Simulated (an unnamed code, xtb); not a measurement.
## Ranking isomers of C5H7NO2

6 gas-phase structures of C5H7NO2, from a drawn sample of its isomers (lower ones may exist). Each was relaxed with GFN2-xTB; where two conformers were screened, the lower at r2SCAN-D4/def2-SVP is listed:

A. `N#CC[C@@H]1COCO1`, a singlet
B. `NC(=O)[C@@H]1C=COC1`, a singlet
C. `COc1conc1C`, a singlet
D. `O=C[C@@H]1CCNC1=O`, a singlet
E. `CCC(=O)OCC#N`, a singlet
F. `N#CCCCC(=O)O`, a singlet

**Question.** Make a reasoned guess at their ranking by r2SCAN-D4/def2-SVP single-point energy.

**Answer.** Calculated order at r2SCAN-D4/def2-SVP: D (0.0), F (3.0), B (14.9), E (17.6), A (37.5), C (52.2) kcal/mol. CCSD(T)/def2-SVP + ΔMP2/def2-TZVPP after further relaxation puts F lowest instead.

Energies above the lowest of each column, in kcal/mol; the last columns are at B3LYP/def2-SVP geometries and were run for some of them only (a dash: not run or not comparable):

```csv
structure,GFN2-xTB,HF/STO-3G,r2SCAN-D4/def2-SVP,B3LYP/def2-SVP,CCSD(T)/def2-SVP + ΔMP2/def2-TZVPP
D,0.0,16.6,0.0,1.0,7.3
F,15.7,16.0,3.0,0.0,0.0
B,10.9,31.6,14.9,15.7,–
E,23.5,17.2,17.6,12.6,–
A,25.6,0.0,37.5,–,–
C,27.2,26.6,52.2,–,–
```

CCSD(T)/def2-SVP + ΔMP2/def2-TZVPP puts F lowest of those it was run on; GFN2-xTB picks D, HF/STO-3G picks A, r2SCAN-D4/def2-SVP picks D. CCSD(T)/def2-SVP + ΔMP2/def2-TZVPP orders those it was run on as F (0.0), D (7.3) kcal/mol. Some further structures that were screened fall inside this span and aren't listed. Flexible structures stand in one conformer each, not always the lowest. Frequencies (GFN2-xTB) were run for D, F alone. ΔMP2 is the change of the MP2 energy from the smaller to the larger basis.

Over these structures GFN2-xTB departs from r2SCAN-D4/def2-SVP by 9.9 kcal/mol on average once a common shift is removed. The r2SCAN-D4/def2-SVP energy: about 1.8 s on a shared host (unnamed code, xtb 6.7.1).

Hardware for the timed runs behind this: 4 threads of Arm Neoverse V2. The machines were shared, and the unnamed code was a development build.
